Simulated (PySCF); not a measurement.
A side-by-side comparison of computed properties.

First species: C7H8FP.
InChI=1S/C7H8FP/c1-9-7-4-2-6(8)3-5-7/h2-5,9H,1H3

Second species: C₃H₂ClF.
Structure used (GFN2-xTB), in Å, numbered top down from 1:
```xyz
7
C3H2ClF angstrom
F      1.1815   -0.7095    1.2020
C      0.6127   -0.1704    0.0815
Cl     1.8550    0.0013   -1.1645
C     -0.5205    0.7594    0.2029
C     -0.7959   -0.4469   -0.2387
H     -0.8332    1.7374    0.4759
H     -1.4962   -1.1664   -0.5862
```

Levels: PBE0/def2-SVPD for dipole moment, HOMO energy, LUMO energy, HOMO–LUMO gap, static isotropic polarisability and electronic spatial extent ⟨r²⟩ about the centre of nuclear charge; TDDFT PBE0/def2-SVPD for lowest singlet excitation; TDA PBE0/def2-SVPD for lowest triplet excitation (Tamm–Dancoff); GFN2-xTB for rotational constant A and rotational constant C. Geometries: GFN2-xTB. All species are isolated and taken at one optimised geometry, non-relativistic unless stated. Electronic properties by PySCF.

Dipoles, sizes and rotational constants follow the conformer. The torsions of the flexible species, by atom-mapped SMILES:
- `[CH3:1][PH:2][c:3]1[cH:4][cH:5][c:6]([F:7])[cH:8][cH:9]1`: C1–P2–C3–C4 -72°

```
                                                         property    column X   column Y
                                                    dipole moment      1.52 D     3.01 D
                                                      HOMO energy    -6.64 eV   -8.24 eV
                                                      LUMO energy    -0.71 eV   -0.95 eV
                                                    HOMO–LUMO gap     5.93 eV    7.29 eV
                                        lowest singlet excitation     4.89 eV    5.68 eV
                         lowest triplet excitation (Tamm–Dancoff)     3.93 eV    4.73 eV
                                  static isotropic polarisability    106.7 au    46.9 au
electronic spatial extent ⟨r²⟩ about the centre of nuclear charge  1661 bohr²  443 bohr²
                                            rotational constant A   3.869 GHz  6.754 GHz
                                            rotational constant C   0.660 GHz  2.780 GHz
```

(1) Which column belongs to which species?

(2) How does each property change from the first species to the second?

Results:

(1) Column X is the first species and column Y the second. The first has 17 atoms and 74 electrons, the second 7 and 46.

(2) dipole moment +1.49 D; HOMO energy -1.60 eV; LUMO energy -0.24 eV; HOMO–LUMO gap +1.36 eV; lowest singlet excitation +0.79 eV; lowest triplet excitation (Tamm–Dancoff) +0.80 eV; static isotropic polarisability -59.8 au; electronic spatial extent ⟨r²⟩ about the centre of nuclear charge -1218 bohr²; rotational constant A +2.885 GHz; rotational constant C +2.120 GHz.

On the first: The principal polarisabilities are 75.3, 104.0 and 140.9 au; their mean is the isotropic value. The polarisability is 15.81 Å³ as a volume (1 au = 0.148185 Å³), or 1.44 au for each of the 74 electrons.

On the second: The principal polarisabilities are 40.5, 44.3 and 55.9 au; their mean is the isotropic value. No computed singlet falls in the visible range (750 to 380 nm, 1.65 to 3.26 eV); S1 lies 2.42 eV above its blue end.

Run times: of two timed runs behind this (TDDFT PBE0/def2-SVPD; inputs of 7 to 17 atoms), the shorter took 11 s of wall time and the longer 60 s, on one thread of Arm Neoverse V2 or Intel Xeon Platinum 8259CL. The hosts were shared with other jobs, which can slow a run.
